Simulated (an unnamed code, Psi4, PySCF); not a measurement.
Molecule: C₃H₄Cl (charge 0, doublet). SMILES: C=[C]CCl
Structure (B3LYP-D3(BJ)/def2-TZVP (unnamed code) minimum search):
```
C
C 1 1.2994
H 2 1.0847 1 122.31
H 2 1.0906 3 116.89 1 -180.00
C 1 1.4395 2 145.55 3 -180.00
H 5 1.0879 1 112.38 2 117.89
H 5 1.0879 6 109.62 1 -125.73
Cl 5 1.8564 6 105.03 7 -112.38
```
Charge 0, spin multiplicity 2.

Property: size of the dipole moment, in D. Terms: 6-311+G** with 5d, 6d on Na to Ar in the unnamed code; no dispersion term unless named; no spin-orbit coupling; UHF or UKS for open shells; non-relativistic; LANL2DZ with its own core potentials from Na on; 6-31G* and kin with 6d, 5d where marked. First-principles rows: single points at B3LYP-D3(BJ) geometries (unnamed code).

```tsv
level	program	size of the dipole moment (D)
SVWN5/6-31G*	unnamed code	1.70
PBE/STO-3G	unnamed code	1.88
PBE/6-311+G**	unnamed code	1.51
BP86/def2-SVP	PySCF	1.30
BP86/6-31G* (5d)	PySCF	1.71
B3LYP/STO-3G	unnamed code	1.91
B3LYP/3-21G	unnamed code	1.84
B3LYP/LANL2DZ	unnamed code	1.66
B3LYP/6-31G*	unnamed code	1.74
B3LYP/6-31G**	unnamed code	1.73
B3LYP/def2-SVP	unnamed code	1.33
PBE0/6-311+G**	unnamed code	1.57
wB97X-D/6-31G*	Psi4	1.76
B3PW91/6-31G* (5d)	PySCF	1.74
```

No value to compare with is used here. The 14 habitual levels span 1.30 (BP86/def2-SVP) to 1.91 D (B3LYP/STO-3G).

The levels are drawn from those run, B3LYP/6-31G* more often than the rest, none by its result; left out are runs that failed, that the program found above a lower state of the same kind, or whose <S^2> lies over 0.5 above the pure value.
